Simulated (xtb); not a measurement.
C3H10N, charge +1, singlet, at a GFN2-xTB geometry; xtb with GFN2-xTB with ALPB(water).

Starting point, a job that works:

Input for xtb:
```
$ xtb mol.xyz --gfn 2 --chrg 1 --uhf 0 --alpb water --json

# file mol.xyz
14

N     -0.00145735    -0.00078979     0.34907080
C     -0.00683148     1.40360564    -0.09889597
C      1.21940542    -0.69518278    -0.09852509
C     -1.21129590    -0.70773025    -0.10870151
H     -0.00247043     1.44135056    -1.18709760
H      0.87339726     1.92496286     0.27271406
H     -0.89547623     1.91583180     0.26530846
H      1.25459564    -0.71020410    -1.18671739
H      1.22922597    -1.72074149     0.26595109
H      2.10574056    -0.18427709     0.27308679
H     -1.23721663    -0.72306702    -1.19714967
H     -2.10593863    -0.20601809     0.25545409
H     -1.21357974    -1.73335144     0.25572399
H     -0.00574458    -0.00311317     1.37596602
```

It converges to -14.11425 Eh.

Edit:
```diff
-$ xtb mol.xyz --gfn 2 --chrg 1 --uhf 0 --alpb water --json
+$ xtb mol.xyz --gfn 3 --chrg 1 --uhf 0 --alpb water --json
```

### Question
Predict the outcome of the edited job.

### Answer
--gfn 3 names no method. The program accepts it and gives the same energy as the correct input, -14.11425 Eh, so here the slip does no harm.

Edit:
```diff
-H     -0.00574458    -0.00311317     1.37596602
+H    -0,00574458   -0.00311317    1.37596602
```

### Question
Predict the outcome of the edited job.

### Answer
A coordinate of atom 14 has a decimal comma. The run ends without an error and gives nearly the same energy, 3.1 µEh from the correct input's -14.11425 Eh. That is luck: the digits after the comma are lost and x is read as zero, close to its true value of -0.0057 Å. In a coordinate with a larger fractional part the same slip would distort the molecule.

Edit:
```diff
-$ xtb mol.xyz --gfn 2 --chrg 1 --uhf 0 --alpb water --json
+$ xtb mol.xyz --gfn 2 --alpb water --json
+# file .CHRG
+2
+
```

### Question
Predict the outcome of the edited job.

### Answer
A .CHRG file left from another job sets the charge, as no --chrg was typed. The run ends without an error, but with the wrong result: -13.62614 Eh against -14.11425 Eh for the correct input (306.3 kcal/mol). Signs: gap 11.15 eV in place of 11.43 eV; gradient norm 0.059 Eh/bohr in place of 0.003 Eh/bohr.

Edit:
```diff
 # file mol.xyz
-14
+15
 ...
 H     -0.00574458    -0.00311317     1.37596602
+H    -0.00574458   -0.00311317    1.37596602
```

### Question
Predict the outcome of the edited job.

### Answer
The line of atom 14 was pasted twice. The program stops before any SCF cycle: `-1- Found *very* short distance of  0.000E+00 for H14-H15`.
